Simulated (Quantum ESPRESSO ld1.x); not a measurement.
Input file for ld1.x (Quantum ESPRESSO 7.5):

```
 &input
    atom='Cm',
    iswitch=1,
    rel=2,
    dft='PBE',
    config='[Rn] 5f7 7p1 7s0 6d0',
    rel_dist='average',
    lsmall=.true.,
    prefix='ld1',
    max_out_wfc=37,
    file_charge='ld1.rho',
 /
```

Command: `OMP_NUM_THREADS=1 ld1.x < ld1.in > ld1.out`

Output (excerpt):

```
     Program LD1 v.7.5 starts

     --------------------------- All-electron run ----------------------------

     dirac relativistic calculation

     atomic number is 96.00
     dft =PBE   lsd =0 sic =0 latt =0  beta=0.20 tr2=1.0E-14
     Exchange-correlation= PBE
                           (   1   4   3   4   0   0   0)
     mesh =2147 r(mesh) =  99.84828 a.u. xmin = -8.00 dx = 0.00800
     1 Ry =  13.60569312 eV, c = 137.03599908

     n l j   nl                  e(Ry)          e(Ha)          e(eV)
     Spin orbit split results
     1 0 0.5 1S 1( 2.00)     -9456.3160     -4728.1580   -128659.7336
     2 0 0.5 2S 1( 2.00)     -1796.2368      -898.1184    -24439.0461
     2 1 0.5 2P 1( 2.00)     -1733.6657      -866.8329    -23587.7237
     2 1 1.5 2P 1( 4.00)     -1384.9424      -692.4712    -18843.1006
     3 0 0.5 3S 1( 2.00)      -460.6758      -230.3379     -6267.8137
     3 1 0.5 3P 1( 2.00)      -432.3791      -216.1895     -5882.8173
     3 1 1.5 3P 1( 4.00)      -351.1162      -175.5581     -4777.1788
     4 0 0.5 4S 1( 2.00)      -121.3922       -60.6961     -1651.6254
     4 1 0.5 4P 1( 2.00)      -108.5108       -54.2554     -1476.3649
     4 1 1.5 4P 1( 4.00)       -86.8696       -43.4348     -1181.9204
     3 2 1.5 3D 1( 4.00)      -307.3724      -153.6862     -4182.0141
     3 2 2.5 3D 1( 6.00)      -291.3168      -145.6584     -3963.5667
     5 0 0.5 5S 1( 2.00)       -28.6067       -14.3033      -389.2134
     5 1 0.5 5P 1( 2.00)       -23.4534       -11.7267      -319.0997
     5 1 1.5 5P 1( 4.00)       -18.0664        -9.0332      -245.8060
     4 2 1.5 4D 1( 4.00)       -66.6940       -33.3470      -907.4182
     4 2 2.5 4D 1( 6.00)       -62.7784       -31.3892      -854.1437
     6 0 0.5 6S 1( 2.00)        -5.3414        -2.6707       -72.6728
     5 2 1.5 5D 1( 4.00)       -10.5709        -5.2854      -143.8242
     5 2 2.5 5D 1( 6.00)        -9.7673        -4.8837      -132.8910
     4 3 2.5 4F 1( 6.00)       -36.2152       -18.1076      -492.7332
     4 3 3.5 4F 1( 8.00)       -35.1580       -17.5790      -478.3495
     6 1 0.5 6P 1( 2.00)        -3.8126        -1.9063       -51.8729
     6 1 1.5 6P 1( 4.00)        -2.9213        -1.4607       -39.7465
     5 3 2.5 5F 1( 3.00)        -1.7817        -0.8909       -24.2419
     5 3 3.5 5F 1( 4.00)        -1.6776        -0.8388       -22.8249
     7 1 0.5 7P 1( 0.33)        -0.9652        -0.4826       -13.1328
     7 1 1.5 7P 1( 0.67)        -0.8443        -0.4221       -11.4870
     7 0 0.5 7S 1( 0.00)        -1.2866        -0.6433       -17.5057
     6 2 1.5 6D 1( 0.00)        -1.2630        -0.6315       -17.1843
     6 2 2.5 6D 1( 0.00)        -1.1967        -0.5983       -16.2815
     Averaged results
     1 0     1S 1( 2.00)     -9456.3160     -4728.1580   -128659.7336
     2 0     2S 1( 2.00)     -1796.2368      -898.1184    -24439.0461
     2 1     2P 1( 6.00)     -1501.1835      -750.5917    -20424.6416
     3 0     3S 1( 2.00)      -460.6758      -230.3379     -6267.8137
     3 1     3P 1( 6.00)      -378.2038      -189.1019     -5145.7250
     4 0     4S 1( 2.00)      -121.3922       -60.6961     -1651.6254
     4 1     4P 1( 6.00)       -94.0833       -47.0417     -1280.0686
     3 2     3D 1(10.00)      -297.7390      -148.8695     -4050.9457
     5 0     5S 1( 2.00)       -28.6067       -14.3033      -389.2134
     5 1     5P 1( 6.00)       -19.8621        -9.9310      -270.2373
     4 2     4D 1(10.00)       -64.3446       -32.1723      -875.4535
     6 0     6S 1( 2.00)        -5.3414        -2.6707       -72.6728
     5 2     5D 1(10.00)       -10.0887        -5.0444      -137.2643
     4 3     4F 1(14.00)       -35.6111       -17.8056      -484.5139
     6 1     6P 1( 6.00)        -3.2184        -1.6092       -43.7886
     5 3     5F 1( 7.00)        -1.7222        -0.8611       -23.4322
     7 1     7P 1( 1.00)        -0.8846        -0.4423       -12.0356
     7 0     7S 1( 0.00)        -1.2866        -0.6433       -17.5057
     6 2     6D 1( 0.00)        -1.2232        -0.6116       -16.6426

     final scf error:  8.2E-15 reached in  38 iterations

     Etot =  -62730.987058 Ry,  -31365.493529 Ha, -853498.559217 eV

     Ekin =   79006.654107 Ry,   39503.327054 Ha, 1074940.290456 eV
     Encl = -163803.011079 Ry,  -81901.505539 Ha,-2228653.501360 eV
     Eh   =   23101.520666 Ry,   11550.760333 Ha,  314312.200854 eV
     Exc  =   -1036.150753 Ry,    -518.075376 Ha,  -14097.549168 eV
```

Run on one thread of a shared host, so times are rough (Intel(R) Xeon(R) Processor @ 2.60GHz): 0.97 s of CPU time, 1.3 s wall, 38 iterations on 2147 mesh points.
